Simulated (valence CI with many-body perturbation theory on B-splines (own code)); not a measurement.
**Lr XCIX: calculated level list**

Computed by relativistic CI+MBPT: three valence electrons over a frozen Dirac-Fock core [He], radial functions for each j: 11 s, 11 p, 10 d, 8 f, 5 g, 2 h, with the one-electron correlation potential Σ1 (screened to all orders), the two-electron term Σ2, the three-electron term Σ3, Breit, model QED; selected single and double excitations, second order for the rest, scaled by the run's own slope (own B-spline code, finite nucleus).

No measured spectrum was set against this ion. As an estimate, large intervals hold to a few tenths of a per cent, small ones and those within an open d or f shell to about a per cent.

Levels 136 to 180 of 195, with energies above the lowest level, (2s^2 2p1/2) J=1/2. "Leading %" is the weight of the configuration and term that name the level; weights of strongly mixed levels are sums over their largest components and can fall short, so below about 35 % the name and the second component can differ from the true leading terms, or belong to a minority configuration. In the jj column 3d3/2^4 stands for four electrons in 3d with j = 3/2.

| No. | Configuration | Term | J | E (eV) | Leading % | g | Second component | Leading jj |
| --- | --- | --- | --- | --- | --- | --- | --- | --- |
| 136 | 2p²3d | ⁴D | 7/2 | 35246 | 48 | 1.275 | 37 % 2p²3d ⁴F | 2p1/2 2p3/2 3d5/2 (100 %) |
| 137 | 2p²3d | ²G | 9/2 | 35258 | 66 | 1.132 | 34 % 2p²3d ⁴F | 2p1/2 2p3/2 3d5/2 (100 %) |
| 138 | 2p²3d | ²P | 3/2 | 35270 | 47 | 1.301 | 22 % 2p²3d ⁴P | 2p1/2 2p3/2 3d5/2 (100 %) |
| 139 | 2p²3d | ²F | 5/2 | 35271 | 43 | 1.071 | 20 % 2p²3d ²D | 2p1/2 2p3/2 3d5/2 (100 %) |
| 140 | 2p²3d | ²D | 5/2 | 35291 | 43 | 1.268 | 40 % 2p²3d ⁴P | 2p1/2 2p3/2 3d5/2 (100 %) |
| 141 | 2p²3d | ²F | 7/2 | 35297 | 72 | 1.102 | 15 % 2p²3d ⁴F | 2p1/2 2p3/2 3d5/2 (100 %) |
| 142 | 2p²3d | ²D | 3/2 | 35317 | 59 | 0.926 | 26 % 2p²3d ²P | 2p1/2 2p3/2 3d5/2 (100 %) |
| 143 | 2p²3d | ²P | 1/2 | 35322 | 55 | 1.275 | 39 % 2p²3d ²S | 2p1/2 2p3/2 3d5/2 (100 %) |
| 144 | 2s²5s | ²S | 1/2 | 36227 | 98 | 1.987 |  | 2s^2 5s (98 %) |
| 145 | 2s²5p | ²P° | 1/2 | 36255 | 98 | 0.650 |  | 2s^2 5p1/2 (98 %) |
| 146 | 2s2p5s | ⁴P° | 1/2 | 36536 | 74 | 2.128 | 26 % 2s2p5s ²P° | 2s 2p1/2 5s (100 %) |
| 147 | 2s2p5p | ⁴D | 1/2 | 36561 | 63 | 0.468 | 22 % 2s2p5p ²P | 2s 2p1/2 5p1/2 (100 %) |
| 148 | 2s2p5s | ⁴P° | 3/2 | 36576 | 56 | 1.480 | 43 % 2s2p5s ²P° | 2s 2p1/2 5s (100 %) |
| 149 | 2s2p5s | ²P° | 1/2 | 36582 | 84 | 0.832 | 16 % 2s2p5s ⁴P° | 2s 2p1/2 5s (100 %) |
| 150 | 2s2p5p | ⁴D | 3/2 | 36600 | 38 | 1.035 | 36 % 2s2p5p ²D | 2s 2p1/2 5p1/2 (100 %) |
| 151 | 2s2p5p | ⁴P | 1/2 | 36610 | 38 | 1.603 | 21 % 2s2p5p ²P | 2s 2p1/2 5p1/2 (100 %) |
| 152 | 2s²5p | ²P° | 3/2 | 36701 | 98 | 1.323 |  | 2s^2 5p3/2 (98 %) |
| 153 | 2s²5d | ²D | 3/2 | 36716 | 98 | 0.788 |  | 2s^2 5d3/2 (98 %) |
| 154 | 2s²5d | ²D | 5/2 | 36822 | 99 | 1.190 |  | 2s^2 5d5/2 (99 %) |
| 155 | 2s²5f | ²F° | 5/2 | 36830 | 98 | 0.846 |  | 2s^2 5f5/2 (98 %) |
| 156 | 2s²5f | ²F° | 7/2 | 36879 | 99 | 1.133 |  | 2s^2 5f7/2 (99 %) |
| 157 | 2s²5g | ²G | 7/2 | 36880 | 99 | 0.878 |  | 2s^2 5g7/2 (99 %) |
| 158 | 2s²5g | ²G | 9/2 | 36908 | 99 | 1.101 |  | 2s^2 5g9/2 (99 %) |
| 159 | 2s2p5p | ⁴P | 3/2 | 37010 | 29 | 1.343 | 27 % 2s2p5p ⁴D | 2s 2p1/2 5p3/2 (100 %) |
| 160 | 2s2p5d | ⁴F° | 3/2 | 37022 | 54 | 0.725 | 16 % 2s2p5d ²D° | 2s 2p1/2 5d3/2 (100 %) |
| 161 | 2s2p5p | ²P | 1/2 | 37048 | 40 | 1.446 | 19 % 2s2p5p ²S | 2s 2p1/2 5p3/2 (90 %) |
| 162 | 2s2p5p | ²D | 5/2 | 37050 | 44 | 1.284 | 40 % 2s2p5p ⁴D | 2s 2p1/2 5p3/2 (100 %) |
| 163 | 2s2p5p | ²D | 3/2 | 37051 | 37 | 1.275 | 27 % 2s2p5p ²P | 2s 2p1/2 5p3/2 (100 %) |
| 164 | 2s2p5d | ²F° | 5/2 | 37062 | 39 | 0.966 | 35 % 2s2p5d ⁴F° | 2s 2p1/2 5d3/2 (100 %) |
| 165 | 2s2p5d | ⁴D° | 1/2 | 37065 | 49 | 0.501 | 42 % 2s2p5d ²P° | 2s 2p1/2 5d3/2 (96 %) |
| 166 | 2s2p5d | ²D° | 3/2 | 37065 | 28 | 0.972 | 22 % 2s2p5d ⁴F° | 2s 2p1/2 5d3/2 (100 %) |
| 167 | 2p²5s | ⁴P | 1/2 | 37080 | 40 | 1.926 | 29 % 2p²5s ²S | 2p1/2^2 5s (88 %) |
| 168 | 2p²5p | ²P° | 1/2 | 37101 | 46 | 0.644 | 35 % 2p²5p ⁴D° | 2p1/2^2 5p1/2 (95 %) |
| 169 | 2s2p5d | ⁴D° | 5/2 | 37130 | 27 | 1.211 | 24 % 2s2p5d ²F° | 2s 2p1/2 5d5/2 (100 %) |
| 170 | 2s2p5f | ⁴G | 5/2 | 37136 | 43 | 0.844 | 19 % 2s2p5f ⁴F | 2s 2p1/2 5f5/2 (100 %) |
| 171 | 2s2p5d | ²F° | 7/2 | 37170 | 44 | 1.200 | 34 % 2s2p5d ⁴F° | 2s 2p1/2 5d5/2 (100 %) |
| 172 | 2s2p5d | ²F° | 5/2 | 37172 | 33 | 1.170 | 30 % 2s2p5d ²D° | 2s 2p1/2 5d5/2 (100 %) |
| 173 | 2s2p5d | ²P° | 3/2 | 37173 | 40 | 1.170 | 29 % 2s2p5d ²D° | 2s 2p1/2 5d5/2 (100 %) |
| 174 | 2s2p5f | ²G | 7/2 | 37176 | 40 | 0.955 | 33 % 2s2p5f ⁴G | 2s 2p1/2 5f5/2 (100 %) |
| 175 | 2s2p5f | ⁴G | 5/2 | 37177 | 31 | 0.892 | 31 % 2s2p5f ²F | 2s 2p1/2 5f5/2 (100 %) |
| 176 | 2s2p5f | ⁴F | 3/2 | 37178 | 45 | 0.693 | 44 % 2s2p5f ²D | 2s 2p1/2 5f5/2 (100 %) |
| 177 | 2s2p5f | ²G | 7/2 | 37185 | 26 | 1.137 | 25 % 2s2p5f ⁴D | 2s 2p1/2 5f7/2 (100 %) |
| 178 | 2s2p5g | ⁴H° | 7/2 | 37185 | 41 | 0.878 | 20 % 2s2p5g ⁴G° | 2s 2p1/2 5g7/2 (100 %) |
| 179 | 2s2p5g | ⁴F° | 9/2 | 37214 | 26 | 1.101 | 24 % 2s2p5g ⁴G° | 2s 2p1/2 5g9/2 (100 %) |
| 180 | 2s2p5f | ²G | 9/2 | 37225 | 44 | 1.154 | 31 % 2s2p5f ⁴G | 2s 2p1/2 5f7/2 (100 %) |

The calculation behind this took 91 s of wall time on one thread of Arm Neoverse V1. The host was shared with other jobs, which can slow a run.
